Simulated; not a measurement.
Program: an electronic-structure code. Geometries: PBE0-D4/def2-TZVP. ΔE: electronic, gas phase. CCSD(T)/CBS is the MP2 limit (def2-TZVPP, def2-QZVPP) plus CCSD(T) − MP2 in def2-TZVPP, frozen cores. This one scheme is used for every species. Functionals use def2-TZVPP. One conformer a species, not always the lowest.

Reaction (ligand exchange at the Si–C bond): `OC[SiH2]O` + `CN[SiH3]` → `CN([SiH3])[SiH2]O` + CH₃OH

`OC[SiH2]O`:

Cartesian coordinates in Å:
```
O -1.835 -0.325 0.033
C -0.734 0.088 0.834
Si 0.889 -0.312 -0.028
O 0.758 0.216 -1.594
H -1.663 -0.050 -0.873
H -0.809 -0.449 1.784
H -0.798 1.160 1.079
H 2.037 0.346 0.660
H 1.096 -1.777 -0.104
H 1.059 1.103 -1.791
```

`CN[SiH3]`:

Cartesian coordinates in Å:
```
C 0.636 0.105 -1.240
N 0.334 0.556 0.102
Si -0.668 -0.326 1.180
H 1.586 0.522 -1.586
H 0.746 -0.983 -1.243
H -0.136 0.359 -1.978
H 0.368 1.556 0.209
H -0.121 -1.702 1.319
H -2.094 -0.473 0.753
H -0.651 0.386 2.484
```

`CN([SiH3])[SiH2]O`:

Z-matrix (Å, degrees):
```
C
N 1 1.461
H 1 1.095 2 111.0
H 1 1.094 2 110.6 3 -118.7
H 1 1.096 2 112.4 3 120.6
Si 2 1.730 1 116.0 3 -47.9
Si 2 1.719 1 119.4 3 139.7
H 6 1.483 2 108.5 1 179.4
H 6 1.490 2 109.8 1 58.6
H 6 1.491 2 111.6 1 -59.9
O 7 1.648 2 116.0 1 84.5
H 7 1.477 2 108.4 1 -158.6
H 7 1.489 2 106.0 1 -36.3
H 11 0.958 7 118.2 2 -75.3
```

CH₃OH:

```xyz
6

C    -0.002   -0.271   -0.231
O     0.313    1.011    0.262
H     0.457   -0.356   -1.217
H    -1.083   -0.421   -0.345
H     0.398   -1.073    0.401
H    -0.083    1.109    1.130
```

Q: Is it downhill or uphill in electronic energy at CCSD(T)/CBS, and by how much? (An estimate is asked.)

A: Computed: Downhill: ΔE = -0.94 eV.

Q: What do these levels give: PBE-D4, PBE0-D4, PBE, CCSD/def2-TZVPP, MP2/CBS(def2), CCSD/CBS(def2)? (An estimate is asked.)

A: the program gave: PBE-D4 -0.82, PBE0-D4 -0.87, PBE -0.77, CCSD/def2-TZVPP -0.95, MP2/CBS(def2) -0.99, CCSD/CBS(def2) -0.94 eV.

Largest T1 diagnostic among the species: 0.011.

The D4 term adds −0.08 eV with B3LYP and −0.05 eV with PBE0; it sums over pairs of atoms, weighted by their polarisabilities, and B3LYP, whose exchange is more repulsive, gets the larger term. From PBE to PBE0 (25 % exact exchange), in def2-TZVPP and without D4, ΔE moves by −0.05 eV.

B3LYP here is the variant with VWN-RPA as its local correlation; programs differ in this.

Wall-clock times of runs on species here (6 to 14 atoms): PBE-D4/def2-TZVPP single point (4 runs), 1.4 to 7 s each on 2 threads, plus one NVIDIA H100 GPU for one of the runs; MP2/def2-QZVPP single point (3 runs), 13 to 35 s each on 2 threads, plus one NVIDIA H100 GPU for one of the runs; PBE0-D4/def2-TZVP relaxation (4 runs), 6 s to 1.9 min each on 2 threads, plus one NVIDIA H100 GPU for one of the runs; PBE0-D4/def2-TZVP vibrational analysis (3 runs), 29 s to 2.8 min each on 2 threads. They ran on AMD EPYC 7R13 or Arm Neoverse V1 (where recorded). Some hosts and some GPUs were shared, and the program was a development build.
